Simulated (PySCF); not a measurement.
# Finite-field polarisability of Se⁺ (selenium, charge +1)

[Ar] 3d10 4s2 4p3, high-spin 4S determinant. Calculation: PySCF 2.14, in aug-cc-pVTZ-DK (7s6p4d2f, 59 functions); scalar relativity by spin-free X2C-1e. Frozen: [Ar] 3d10. Energy changes in a uniform field (μhartree):

```tsv
axis	F (au)	HF	MP2	CCSD	CCSD(T)
x	0.0038	-101.948	-100.796	-100.749	-100.785
x	0.0076	-407.897	-403.291	-403.105	-403.252
```

Derive α along x at CCSD(T) from the two fields.

With ΔE = −αF²/2 − γF⁴/24, α = −(16 ΔE(F) − ΔE(2F))/(6F²) = 13.96 bohr³.

And the mean polarisability at each level?

HF 14.12, MP2 13.96, CCSD 13.95, CCSD(T) 13.96 bohr³.
